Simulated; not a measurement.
Neutral californium inside a hard spherical wall (all orbitals vanish at R), configuration held at [Rn] 5f10 7s2 and not refilled when levels cross. All-electron calculation, scalar-relativistic Kohn-Sham, LDA (Slater exchange, Perdew-Wang correlation), spin-polarised, spherical densities, finite nucleus; open shells are filled with parallel spins first (spin-orbit coupling, left out, can overturn this in heavy ions); Fermi nuclear charge, rms radius 5.84 fm (estimated from 0.836 A^(1/3) + 0.57 fm). Program: a radial shooting solver on a logarithmic mesh with Libxc functionals. Eigenvalues in eV for spin up, with the zero of energy where the potential of the charges vanishes at infinity; a dash marks a level that is unbound or too diffuse for the functional's potential to be trusted. A positive occupied level is held by the wall or, in an anion where self-interaction has pushed it up, behind a barrier. The pressure on the wall is -dE/dV.

R (bohr)  E (hartree)  kinetic (hartree)    e(6s)    e(6p)   e(5f)   e(7s)  e(6d, empty)  e(7p, empty)  pressure (GPa)
free      -32897.1622          39751.004  -57.220  -24.993  -5.149  -4.255        -1.101        -0.959               0
12        -32897.1620          39751.007  -57.200  -24.974  -5.130  -4.240        -1.072        -0.844         0.00344
10        -32897.1606          39751.022  -57.112  -24.887  -5.043  -4.165        -0.969        -0.580          0.0391
7         -32897.1290          39751.235  -56.232  -24.027  -4.174  -3.240         0.005         1.513            1.57
6         -32897.0720          39751.535  -55.330  -23.167  -3.278  -2.016         1.067         3.884            5.93
2.5       -32888.0960          39788.673  -24.384   10.028  31.144  85.869        50.210        123.76            6610
2         -32871.0519          39851.069   10.618   54.626  66.579  200.68        112.52        260.28           35200
1.5       -32802.5067          40084.311   132.42   210.21  161.58  542.44        308.33        645.89          285000

Cost: 8 timed runs behind this took 0.32 to 0.41 s of wall time each (median 0.37 s), on one thread (processor not recorded).
